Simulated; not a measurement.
Isoelectronic series with 49 electrons, each ion in its NIST ground configuration. Calculated with a radial shooting solver on a logarithmic mesh with Libxc functionals: Dirac Kohn-Sham, PBE, spin-unpolarised, spherical densities, finite nucleus; open shells fill j = l - 1/2 first; Fermi nuclear charge, rms radius of each element as measured or else 0.836 A^(1/3) + 0.57 fm. Total energies (hartree) and mean radii <r> (bohr):

ion,configuration,E (hartree),4d5/2,4d3/2
In,[Kr] 4d10 5s2 5p1,-5883.07948,1.190,1.173
La8+,[Kr] 4d10 5s2 5p1,-8481.7802,0.7602,0.7513
Tb16+,[Kr] 4d10 4f3,-11634.3302,0.5892,0.5810
Tl32+,[Kr] 4d10 4f3,-19755.3357,0.3997,0.3919
Ac40+,[Kr] 4d10 4f3,-24829.3202,0.3449,0.3369
Bk48+,[Kr] 4d10 4f3,-30687.5462,0.3033,0.2950

Estimate the row of Ta24+ ([Kr] 4d10 4f3).

Answer. E (hartree) -15377.8634; 4d5/2 0.4758; 4d3/2 0.4680.

Cost: 7 timed runs behind this took 0.08 to 0.09 s of wall time each (median 0.08 s), on one thread (processor not recorded).
